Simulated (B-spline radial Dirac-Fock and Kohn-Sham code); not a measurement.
# X-ray scattering factor of Bk¹¹⁺

System: the Bk¹¹⁺ ion, configuration 1s2 2s2 2p6 3s2 3p6 3d10 4s2 4p6 4d10 4f14 5s2 5p6 5d10 5f4 6s2 6p2.

These are calculated numbers from a radial finite-basis atomic code; the model is Dirac-Fock orbitals of the configuration average with a finite nucleus. f₀ is the Fourier transform of the spherical electron density, S the Waller-Hartree incoherent function, and s = sin θ/λ. The electron scattering factor follows from the Mott-Bethe formula f_e = 0.023934 Å⁻¹·(Z − f₀)/s².

```tsv
s (Å⁻¹)	f₀	S	f_e (Å)
0	86.000	0.000	–
0.05	85.519	0.469	109.919
0.1	84.116	1.783	30.836
0.15	81.913	3.708	16.049
0.2	79.081	5.960	10.722
0.25	75.820	8.297	8.111
0.3	72.325	10.570	6.562
0.35	68.766	12.720	5.516
0.4	65.271	14.746	4.746
0.45	61.929	16.674	4.145
0.5	58.791	18.532	3.658
0.6	53.186	22.103	2.913
0.7	48.429	25.501	2.372
0.8	44.382	28.711	1.968
0.9	40.902	31.729	1.658
1	37.866	34.558	1.415
1.1	35.177	37.183	1.223
1.2	32.754	39.582	1.068
1.4	28.502	43.688	0.836
1.6	24.868	47.060	0.674
1.8	21.802	49.981	0.555
2	19.307	52.629	0.465
2.5	15.248	58.472	0.313
3	13.026	63.304	0.223
3.5	11.335	67.048	0.167
4	9.739	69.864	0.131
5	7.102	73.802	0.086
6	5.574	76.521	0.061
```

f₀ starts at the number of electrons, 86, and has fallen to half at s ≈ 0.84 Å⁻¹. The sum of ⟨r²⟩ over the electrons is 26.33 bohr². For an ion f_e diverges as s goes to zero, because of the net charge.
